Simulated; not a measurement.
Question: The lawrencium ion Lr4+ is in [Rn] 5f13. Method: scalar-relativistic Kohn-Sham, BLYP, spin-polarised, spherical densities, finite nucleus; Fermi nuclear charge, rms radius of each element as measured or else 0.836 A^(1/3) + 0.57 fm; computed with a radial shooting solver on a logarithmic mesh with Libxc functionals. Open shells are filled with parallel spins first. One electron is removed from 6s, 6p, 5d, 5f in turn, with full relaxation. Which removal costs least, and what does each cost?

Answer: 5f 63.762 eV; 6p 77.229 eV; 6s 120.83 eV; 5d 212.29 eV. The 5f electron leaves first.

Timing: 5 timed runs behind this needed 0.49 to 0.51 s of wall time each (median 0.49 s), on one thread (processor not recorded).
